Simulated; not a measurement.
Program: an electronic-structure code.

Input:

```yaml
crystal:
  periodic: [false, false, false]
  atoms:
    - { symbol: O, position_ang: [-0.91644, 0.758419, -1.604245] }
    - { symbol: Si, position_ang: [0.291761, 0.748797, -0.458386] }
    - { symbol: B, position_ang: [1.20098, -0.789888, 0.172213] }
    - { symbol: C, position_ang: [-0.152207, -1.008222, 0.728658] }
    - { symbol: H, position_ang: [-1.57327, 1.462988, -1.53697] }
    - { symbol: H, position_ang: [0.370011, 2.12667, 0.120925] }
    - { symbol: H, position_ang: [2.280573, -0.987726, 0.656816] }
    - { symbol: H, position_ang: [-1.09365, -0.949088, 0.163927] }
    - { symbol: H, position_ang: [-0.319258, -1.40825, 1.739861] }
magnetization:
  spin_polarized: true
  initial_magnetization: 1
basis:
  gaussian: { orbitals: def2-SVP }
hamiltonian:
  xc: b3lyp
neb:
  order_check: false
  images: 5
  f_tol: 0.05
  max_iterations: 8
  final_atoms:
    - { symbol: O, position_ang: [-0.70517904, 1.48568252, -1.55882349] }
    - { symbol: Si, position_ang: [0.04584161, 0.93724427, -0.18012594] }
    - { symbol: B, position_ang: [1.03552339, -0.65864492, 0.05265727] }
    - { symbol: C, position_ang: [-0.04009121, -0.98423112, 1.00196184] }
    - { symbol: H, position_ang: [-0.45354853, 1.05844563, -2.38820847] }
    - { symbol: H, position_ang: [-0.52021872, 1.79454986, 0.88488044] }
    - { symbol: H, position_ang: [1.66095522, -1.37168679, -0.6826213] }
    - { symbol: H, position_ang: [-0.42655535, -2.00686535, 1.12796211] }
    - { symbol: H, position_ang: [-0.50822736, -0.3007941, 1.72511653] }
  initial_path:
    images:
      - { positions_ang: [[-0.91644, 0.758419, -1.604245], [0.291761, 0.748797, -0.458386], [1.20098, -0.789888, 0.172213], [-0.152207, -1.008222, 0.728658], [-1.57327, 1.462988, -1.53697], [0.370011, 2.12667, 0.120925], [2.280573, -0.987726, 0.656816], [-1.09365, -0.949088, 0.163927], [-0.319258, -1.40825, 1.739861]] }
      - { positions_ang: [[-0.91268945, 0.72602303, -1.60650342], [0.0646116, 0.73808032, -0.30600804], [1.15925908, -0.74835841, 0.15746324], [-0.18001623, -0.95751165, 0.74749993], [-1.2867354, 1.51919307, -1.68088211], [0.30792794, 2.07914206, 0.25548298], [2.26143211, -1.00729863, 0.39940017], [-1.01894128, -1.1821203, 0.20817486], [-0.30634836, -1.2134495, 1.8081714]] }
      - { positions_ang: [[-0.90893891, 0.69362705, -1.60876185], [-0.16253779, 0.72736364, -0.15363008], [1.11753815, -0.70682881, 0.14271347], [-0.20782547, -0.90680129, 0.76634186], [-1.0002008, 1.57539814, -1.82479422], [0.24584487, 2.03161413, 0.39004096], [2.24229122, -1.02687126, 0.14198433], [-0.94423255, -1.4151526, 0.25242272], [-0.29343873, -1.018649, 1.87648179]] }
      - { positions_ang: [[-0.90518836, 0.66123108, -1.61102027], [-0.38968719, 0.71664696, -0.00125211], [1.07581723, -0.66529922, 0.12796371], [-0.2356347, -0.85609094, 0.78518379], [-0.7136662, 1.63160321, -1.96870632], [0.18376181, 1.98408619, 0.52459894], [2.22315033, -1.04644389, -0.1154315], [-0.86952383, -1.6481849, 0.29667058], [-0.28052909, -0.8238485, 1.94479219]] }
      - { positions_ang: [[-0.83851859, 0.93604823, -1.59362134], [-0.24451092, 0.7901794, -0.06087672], [1.06238595, -0.66308112, 0.10286156], [-0.17045354, -0.89880433, 0.85744314], [-0.62696031, 1.44055069, -2.10854037], [-0.05089837, 1.92090742, 0.64469278], [2.03575196, -1.15485819, -0.30449477], [-0.72186767, -1.76774505, 0.57376776], [-0.35642851, -0.64949703, 1.87156697]] }
      - { positions_ang: [[-0.77184882, 1.21086537, -1.57622242], [-0.09933466, 0.86371183, -0.12050133], [1.04895467, -0.66086302, 0.07775941], [-0.10527237, -0.94151773, 0.92970249], [-0.54025442, 1.24949816, -2.24837442], [-0.28555854, 1.85772864, 0.76478661], [1.84835359, -1.26327249, -0.49355803], [-0.57421151, -1.8873052, 0.85086494], [-0.43232794, -0.47514557, 1.79834175]] }
      - { positions_ang: [[-0.70517904, 1.48568252, -1.55882349], [0.04584161, 0.93724427, -0.18012594], [1.03552339, -0.65864492, 0.05265727], [-0.04009121, -0.98423112, 1.00196184], [-0.45354853, 1.05844563, -2.38820847], [-0.52021872, 1.79454986, 0.88488044], [1.66095522, -1.37168679, -0.6826213], [-0.42655535, -2.00686535, 1.12796211], [-0.50822736, -0.3007941, 1.72511653]] }
```

Launched with:

```bash
$ dft run input.yaml --threads 1 --pin off --max-ram 2048MiB --backend cpu --events-out ev --progress --plain --runs-dir out
```

Problem. What does the program answer?

Solution. The input was rejected before any iteration.

```
Error: a molecule whose nuclei and cores have a total charge of 38 cannot have a net charge of 0 together with 1 unpaired electrons
```

Time and hardware: the B3LYP/def2-SVP path search behind this (9 atoms in its input) lasted 0.04 s of wall time on one thread of Arm Neoverse N1. The host was shared with other jobs. The program was a development build.
